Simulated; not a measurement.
**Ligand exchange: C4H11B + C3H6Cl2 → C3H8BCl + C4H9Cl**

Species: C4H11B `CBC(C)C`, singlet; C3H6Cl2 (1,3-dichloropropane) `ClCCCCl`, singlet; C3H8BCl `CC(C)BCl`, singlet; C4H9Cl (1-chlorobutane) `CCCCCl`, singlet. The partners trade CH3 for Cl: B–CH3 and C–Cl bonds give way to B–Cl and C–CH3.

Shapes, held fixed at every level: PBE0-D4/def2-TZVP. Flexible molecules stand in one conformer, not always the lowest. Programs: an electronic-structure code. The zero-point and thermal change to 298 K, harmonic and unscaled (PBE0-D4/def2-TZVP), is +4.9 kJ/mol.

Problem. Estimate ΔH(298 K) of this reaction.

Solution. The highest level, CCSD(T)/CBS estimate, gives ΔH(298 K) = -112.0 kJ/mol; the levels span -134.5 to -108.0. The column of differences is taken from that level and isn't an error. No measured value is set beside it here. The CBS estimate extrapolates MP2 from def2-TZVPP and def2-QZVPP and adds CCSD(T) − MP2 in the triple-zeta set, cores frozen.

| level | kind | ΔH(298 K) (kJ/mol) | less CCSD(T)/CBS estimate |
| --- | --- | --- | --- |
| HF/def2-TZVPP | Hartree–Fock | -112.0 | 0.0 |
| PBE-D4/def2-TZVPP | GGA | -108.0 | +4.0 |
| PBE0-D4/def2-TZVPP | global hybrid | -110.1 | +1.9 |
| wB97X-V/def2-TZVPP | range-separated hybrid | -109.6 | +2.4 |
| B2PLYP/def2-TZVPP | double hybrid | -111.7 | +0.3 |
| CCSD(T)/def2-SVP | coupled cluster or CI | -134.5 | -22.5 |
| CCSD(T)/def2-TZVPP | coupled cluster or CI | -114.6 | -2.6 |
| CCSD(T)/CBS estimate | coupled cluster or CI | -112.0 | 0.0 |

Time and hardware: 28 of the runs behind this (inputs of 11 to 16 atoms) needed 1.6 s to 4.8 min of wall time each (median 8.3 s), on 2 to 4 threads of Arm Neoverse V1 or Intel Xeon 6975P-C (where recorded), plus one NVIDIA H100 GPU for 2 of the runs. Some hosts and some GPUs were shared with other jobs. The program was a development build.
